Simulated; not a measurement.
The gradient vanishes at this geometry of SiH2(Me)2 (point group Cs).

```xyz
11

Si     0.0506    -0.5523    -0.4697
C      1.4674     0.5976    -0.0470
C     -1.5165    -0.0999     0.4718
H      0.4474    -1.9543    -0.1524
H     -0.2040    -0.4950    -1.9380
H      1.6975     0.5548     1.0207
H      1.2162     1.6317    -0.2966
H      2.3712     0.3276    -0.5980
H     -1.3471     0.7666     1.1156
H     -1.8506    -0.9242     1.1048
H     -2.3318     0.1474    -0.2109
```
Charge 0, spin multiplicity 1.

### Question
Minimum or saddle, according to PBE0/def2-TZVP, restricted?

### Answer
First-order saddle, 166i cm⁻¹. Modes (cm⁻¹): 166i, 173, 216, 465, 616, 656 (the lowest ones). The lowest imaginary mode moves mainly H11, H10, H9. Stepping along it and relaxing lowers the energy by 1.47 kcal/mol: the bonds are kept (that point against this one: another conformation, C–Si–C–H torsions 60/180° against 0/60/120/180°), and the point group is then C2v (minimum).
